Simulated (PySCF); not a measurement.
## Electric field gradients of Ag(PMe3)Br, C3H9AgBrP

Bonds: Ag1-P2 2.352 Å, Ag1-Br15 2.416 Å, P2-C3 1.828 Å, P2-C4 1.828 Å, P2-C5 1.828 Å. C3 carries H6, H7, H8; C4 carries H9, H10, H11; C5 carries H12, H13, H14.

Calculated values (PySCF 2.14.0): field gradients with picture change, PBE0/pcSseg-1 (x2c-TZVPall-2c with s functions decontracted on Ag, x2c-TZVPall-2c with s functions decontracted on Br), two-component X2C with spin–orbit coupling (screened-nuclear two-electron part), isolated molecule, Gaussian nuclear model, PBE0-D3(BJ)/def2-SVP geometry.

Quadrupole moments (barn): 79Br 0.313.

**Question.** Give Vzz, the asymmetry η and eQq/h.

**Answer.** 
```json
{"nucleus": "79Br", "atoms": "Br15", "Vzz (au)": "2.991", "η": "0.00", "eQq/h (MHz)": "219.9"}
```

**Question.** Where would the pure NQR of 79Br at Br15 lie?

**Answer.** I = 3/2: ν = ½|eQq/h|(1 + η²/3)^½ = 110 MHz, an estimate for the free molecule; solids mostly lie some per cent lower.

**Question.** What do the heavy atoms' gradients become without picture change?

**Answer.** 
| atoms | with picture change | without |
| --- | --- | --- |
| Ag1 | -2.545 | -2.999 |
| Br15 | 2.991 | 3.088 |

Vzz in au. Without picture change the untransformed operator acts on decoupled orbitals, whose amplitude near the nucleus is too large.

Timing: the PySCF run behind this (15 atoms in its input) took 9.4 min (wall time) on one thread of Intel Xeon Platinum 8259CL, with a peak memory of 2 GiB. The host was shared with other jobs.
